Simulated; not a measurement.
Results of a calculation; reference values are marked as such.
Ge26+, configuration [He] 2s2 2p2 (the NIST ground configuration).

Level of theory: scalar-relativistic Kohn-Sham, PBE, spin-polarised, spherical densities, finite nucleus; open shells are filled with parallel spins first; Fermi nuclear charge, rms radius 4.0742 fm (a radial shooting solver on a logarithmic mesh with Libxc functionals).

Energy parts (eV):
| part | energy |
|---|---|
| total | -39555.253 |
| kinetic | 40504.467 |
| electron-nucleus | -82776.626 |
| Hartree | 3655.519 |
| exchange-correlation | -938.612 |

Orbitals (lengths in bohr, moments of r in powers of bohr; r(max) is where P^2 peaks; r(90%) holds 90 % of the orbital's charge):
| orbital | occ. | eigenvalue (eV) | <r^4> | r(max) | <r> | r(90%) |
|---|---|---|---|---|---|---|
| 1s up | 1 | -12652.59 | 0.00002227 | 0.03070 | 0.04684 | 0.0837 |
| 1s down | 1 | -12637.85 | 0.00002216 | 0.03068 | 0.04679 | 0.0835 |
| 2s up | 1 | -2785.552 | 0.003436 | 0.1692 | 0.1969 | 0.301 |
| 2s down | 1 | -2759.028 | 0.003501 | 0.1697 | 0.1978 | 0.303 |
| 2p up | 2 | -2665.452 | 0.002286 | 0.1337 | 0.1692 | 0.273 |
| 2p down | 0 | -2633.776 | 0.002343 | 0.1343 | 0.1701 | 0.274 |

The highest occupied level is 2p up at -2665.5 eV. Summed over all electrons, <r^2> = 0.1663 bohr^2, which gives a Langevin (diamagnetic) susceptibility term of -0.132 x 10^-6 cm^3/mol.

The calculation behind this took 0.1 s of wall time on one thread (processor not recorded).
